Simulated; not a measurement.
Program: an electronic-structure code.

The input (input.yaml):

```yaml
crystal:
  periodic: [false, false, false]
  atoms:
    - { symbol: Zn, position_ang: [-0.145222, -0.457637, -0.151557] }
    - { symbol: "N", position_ang: [-0.766284, 1.177271, -0.862472] }
    - { symbol: C, position_ang: [0.542674, -2.139989, 0.633384] }
    - { symbol: H, position_ang: [0.010736, 2.565408, -0.032945] }
    - { symbol: Cl, position_ang: [0.620822, 3.553581, 0.621197] }
    - { symbol: H, position_ang: [-0.55735, 1.351202, -1.82792] }
    - { symbol: H, position_ang: [-1.743912, 1.370083, -0.748042] }
    - { symbol: H, position_ang: [1.038084, -2.749921, -0.113825] }
    - { symbol: H, position_ang: [1.259133, -1.937758, 1.421249] }
    - { symbol: H, position_ang: [0.004778, -0.357637, -0.151557] }
basis:
  gaussian: { orbitals: def2-mTZVP }
hamiltonian:
  xc: hf
neb:
  order_check: false
  images: 5
  f_tol: 0.05
  max_iterations: 3
  final_atoms:
    - { symbol: Zn, position_ang: [0.51844244, 0.32277283, 0.56019416] }
    - { symbol: "N", position_ang: [-0.85372396, 1.20059985, -0.9563184] }
    - { symbol: C, position_ang: [0.56123233, -1.6843599, 0.64641824] }
    - { symbol: H, position_ang: [-0.75971928, 2.19418364, -0.8502082] }
    - { symbol: Cl, position_ang: [1.27317438, 2.27044759, 1.34671132] }
    - { symbol: H, position_ang: [-0.62614753, 0.97520195, -1.90762946] }
    - { symbol: H, position_ang: [-1.82317083, 0.97232253, -0.83086847] }
    - { symbol: H, position_ang: [0.87363844, -2.12118197, -0.29764748] }
    - { symbol: H, position_ang: [1.25132207, -2.03218532, 1.40725904] }
    - { symbol: H, position_ang: [-0.41514705, -2.09769919, 0.88208626] }
  initial_path: idpp
```

Launched with:

```bash
$ dft run input.yaml --threads 2 --pin off --max-ram 3072MiB --backend cpu --events-out ev --progress --plain --runs-dir out
```

**Question.** What happens when this is run, and what is wrong with the input?

**Answer.** The last atom was typed 0.18 Å from the first. The program accepted the input, but its numbers aren't properties of this system. The run ended unconverged.

```
WARN: NEB end point (image 0): max|allowed force component| = 7.179e3 eV/Å (the criterion of neb.relax_end_points is 1.000e-2). That is over neb.f_tol: it is no minimum, so the barrier can be far off. Relax it first
NEB end point (image 6): max|allowed force component| = 2.519e-2 eV/Å (the criterion of neb.relax_end_points is 1.000e-2)
NEB iter   1: max|band force component| = 7.502e1 eV/Å  barrier→ = 0.0000 eV  barrier← = 824.2949 eV  Δτ_max = 0.2000 Å  (310 SCF iters)
NEB iter   2: max|band force component| = 1.156e2 eV/Å  barrier→ = 0.0000 eV  barrier← = 824.2949 eV  Δτ_max = 0.2000 Å  (212 SCF iters)
NEB iter   3: max|band force component| = 2.528e1 eV/Å  barrier→ = 0.0000 eV  barrier← = 824.2949 eV  Δτ_max = 0.1968 Å  (206 SCF iters)
Error: NEB band did not converge after 3 iterations: max|band force component| = 2.53e1 eV/Å (threshold 5.0e-2); raise `neb.max_iterations` in a new run, which can start from the last band evaluated (`neb.initial_path`, with `crystal.atoms` and `neb.final_atoms` set to its first and last images), …
```

Timing: the run behind this (10 atoms in its input) lasted 12 s of wall time on 2 threads of AMD EPYC 9R45 (Zen 5), with a peak memory of 0.26 GiB. The host was shared with other jobs. The program was a development build.
